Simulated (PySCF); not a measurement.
Magnetic shielding above rings: a mixed set.

Probes without a nucleus sit at each ring's centroid and 1 Å off its mean plane on both sides; NICS is minus the shielding there, NICSzz its component along the normal. Level: GIAO PBE0/pcSseg-1 (PySCF, non-relativistic, gas phase) on the PBE0-D3(BJ)/def2-SVP geometries, one conformer each. Spin–orbit coupling is left out although an atom past zinc is present. Atom numbers follow the mapped SMILES.

Question: Order these rings by mean NICS(1)zz, lowest (most negative) first (ppm).
A. ring C2–C3–Si4–C5 in `[F:1][CH:2]1[CH2:3][SiH2:4][CH2:5]1`
B. ring N6–C7–C8–C9–C10 in `[F:1][CH2:2][C:3]#[C:4][SiH2:5][n:6]1[cH:7][cH:8][cH:9][cH:10]1`
C. ring C4–C5–C6–C7 in `[CH3:1][AsH:2][CH2:3][CH:4]1[CH2:5][CH2:6][CH2:7]1`
D. ring C5–C6–C7 in `[CH3:1][C@@H:2]([CH2:3][AsH2:4])[CH:5]1[CH2:6][CH2:7]1`
E. ring C4–C5–C6–N7–C9 in `[CH3:1][C:2]#[C:3][c:4]1[cH:5][cH:6][n:7]([SiH3:8])[c:9]1[F:10]`
F. ring C2–C3–C4–C5–C6–C10 in `[F:1][c:2]1[cH:3][cH:4][cH:5][c:6](/[CH:7]=[N:8]/[SiH3:9])[cH:10]1`
G. ring C2–C3–C4–C5–C6 in `[Cl:1][C:2]1=[CH:3][CH2:4][CH2:5][CH2:6]1`

Answer: B (-29.5), F (-26.4), E (-23.3), D (-21.9), G (-2.1), A (0.9), C (3.6).

| SMILES | ring | NICS(0) | NICS(1) | NICS(1)zz | HOMA | rms pucker (Å) | ring atoms with four or more neighbours |
| --- | --- | --- | --- | --- | --- | --- | --- |
| FCC#C[SiH2]n1cccc1 | 5-membered ring with N; formal bonds all aromatic | -13.2 | -11.1 | -29.5 | 0.83 | 0.00 | 0 |
| Fc1cccc(/C=N/[SiH3])c1 | 6-membered carbocycle; formal bonds all aromatic | -9.6 | -11.1 | -26.4 | 0.98 | 0.00 | 0 |
| CC#Cc1ccn([SiH3])c1F | 5-membered ring with N; formal bonds all aromatic | -14.1 | -9.7 | -23.3 | 0.75 | 0.00 | 0 |
| C[C@@H](C[AsH2])C1CC1 | 3-membered carbocycle; formal bonds all single | -42.9 | -8.7 | -21.9 | – | 0.00 | 3 |
| ClC1=CCCC1 | 5-membered carbocycle; formal bonds 1 double, 4 single | -3.5 | -3.0 | -2.1 | – | 0.10 | 3 |
| FC1C[SiH2]C1 | 4-membered ring with Si; formal bonds all single | -6.0 | -3.6 | 0.9 | – | 0.15 | 4 |
| C[AsH]CC1CCC1 | 4-membered carbocycle; formal bonds all single | -2.3 | -1.7 | 3.6 | – | 0.13 | 4 |

NICS(0) gives another order. The isotropic NICS(1) gives another order. HOMA uses Krygowski's 1993 parameters; it is left out where a ring has a four-coordinate atom, a triple bond, no multiple bond or a kind of bond without parameters. NICS(1) and NICS(1)zz are means over the two faces.

Time and hardware: 7 timed runs behind this (PBE0/pcSseg-1 NMR shielding; inputs of 12 to 20 atoms) took 9.1 s to 2 min of wall time each (median 37 s), on one thread of various Arm Neoverse and Intel Xeon processors (where recorded). Some hosts were shared with other jobs.
